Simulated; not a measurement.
Mc, 115 electrons, occupied as [Rn] 5f14 6d10 7s2 7p(up 2.25, down 0.75) (fractional occupations, a model configuration). Method: scalar-relativistic Kohn-Sham, r2SCAN, spin-polarised, spherical densities, finite nucleus; meta-GGA in the generalised Kohn-Sham scheme; Fermi nuclear charge, rms radius 6.1 fm (estimated from 0.836 A^(1/3) + 0.57 fm); computed with a radial shooting solver on a logarithmic mesh with Libxc functionals.

Normalised radial functions P(r) = r R(r), r in bohr:

r           6d up    7p up
0.001583   0.0001   0.0042
0.00218    0.0003   0.0067
0.003027   0.0006   0.0107
0.004168   0.0014   0.0167
0.00574    0.0032   0.0255
0.007969   0.0072   0.0378
0.01097    0.0154   0.0526
0.01511    0.0319   0.0672
0.02081    0.0627   0.0743
0.02889    0.1151   0.0614
0.03979    0.1844   0.0179
0.05479    0.2451  -0.0498
0.07606    0.2310  -0.0986
0.1047     0.0693  -0.0588
0.1442    -0.2021   0.0671
0.1986    -0.3386   0.1336
0.2758    -0.0688  -0.0066
0.3798     0.3936  -0.1822
0.523      0.4250  -0.0762
0.726     -0.1873   0.2230
0.9998    -0.8149   0.2531
1.377     -0.9347  -0.0845
1.896     -0.6402  -0.4731
2.632     -0.2890  -0.6294
3.625     -0.0901  -0.5210
4.992     -0.0177  -0.2955
6.929     -0.0016  -0.1056
9.543     -0.0001  -0.0229

6d up: eigenvalue -22.439 eV, 3 radial nodes at r = 0.114, 0.289, 0.669 bohr, <r> = 1.47 bohr, 90 % of the charge inside 2.19 bohr. 7p up: eigenvalue -4.856 eV, 5 radial nodes at r = 0.0436, 0.123, 0.273, 0.569, 1.29 bohr, <r> = 3.22 bohr, 90 % of the charge inside 4.82 bohr.

The calculation behind this needed 0.38 s of wall time on one thread (processor not recorded).
